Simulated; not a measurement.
Values are calculated unless marked as measured or tabulated.
Hs III, 106 electrons, occupied as [Rn] 5f14 6d5 7s1 (the NIST ground configuration).

Code: a radial shooting solver on a logarithmic mesh with Libxc functionals. Model: non-relativistic Kohn-Sham, LDA (Slater exchange, Perdew-Wang correlation), spin-polarised, spherical densities, point nucleus; open shells are filled with parallel spins first (spin-orbit coupling, left out, can overturn this in heavy ions); relativity is left out, which matters for an element this heavy.

Energy parts (Ry):
| part | energy |
|---|---|
| total | -75092.3288 |
| kinetic | 75075.0534 |
| electron-nucleus | -177973.6216 |
| Hartree | 28913.8834 |
| exchange-correlation | -1107.6439 |

Orbitals (lengths in bohr, moments of r in powers of bohr; r(90%) holds 90 % of the orbital's charge):
orbital	occ.	eigenvalue (Ry)	<r>	r(90%)	<r^2>
1s up	1	-10297.08	0.01399	0.0249	0.0002614
1s down	1	-10297.08	0.01399	0.0249	0.0002614
2s up	1	-1846.523	0.05821	0.0890	0.003966
2s down	1	-1846.509	0.05821	0.0890	0.003966
2p up	3	-1796.474	0.04898	0.0789	0.002899
2p down	3	-1796.462	0.04898	0.0789	0.002899
3s up	1	-491.8924	0.1432	0.208	0.02332
3s down	1	-491.8855	0.1432	0.208	0.02332
3p up	3	-466.4314	0.1352	0.201	0.02110
3p down	3	-466.4249	0.1352	0.201	0.02110
3d up	5	-418.6824	0.1164	0.179	0.01573
3d down	5	-418.6734	0.1164	0.179	0.01573
4s up	1	-136.3185	0.2973	0.421	0.09925
4s down	1	-136.3081	0.2973	0.421	0.09924
4p up	3	-123.8879	0.2944	0.422	0.09799
4p down	3	-123.8771	0.2943	0.422	0.09798
4d up	5	-100.4885	0.2858	0.419	0.09356
4d down	5	-100.4764	0.2858	0.419	0.09355
4f up	7	-67.53836	0.2647	0.402	0.08064
4f down	7	-67.52706	0.2647	0.402	0.08063
5s up	1	-32.85159	0.5869	0.824	0.3844
5s down	1	-32.82966	0.5868	0.824	0.3843
5p up	3	-27.52588	0.6027	0.853	0.4071
5p down	3	-27.50329	0.6025	0.852	0.4068
5d up	5	-17.89510	0.6422	0.926	0.4669
5d down	5	-17.86906	0.6417	0.925	0.4660
6s up	1	-6.12665	1.267	1.79	1.788
6s down	1	-5.95764	1.259	1.78	1.764
5f up	7	-5.83171	0.7639	1.16	0.6813
5f down	7	-5.78567	0.7600	1.15	0.6732
6p up	3	-4.47507	1.387	1.98	2.154
6p down	3	-4.28442	1.377	1.97	2.123
6d up	5	-1.97786	1.819	2.70	3.775
6d down	0	-1.75389	1.823	2.73	3.816
7s up	1	-1.41491	3.001	4.25	10.00
7s down	0	-1.24823	3.125	4.46	10.88

The highest occupied level is 7s up at -19.251 eV. The configuration is held as typed, so some empty levels lie below it. The density falls to 0.001 e/bohr^3 at r = 4.16 bohr. Spin moment in Bohr magnetons: 6. The electron density at the nucleus is 9.131e+05 e/bohr^3. Virial ratio -V/T = 2.00023.

Time and hardware: the calculation behind this took 0.69 s on one thread (processor not recorded).
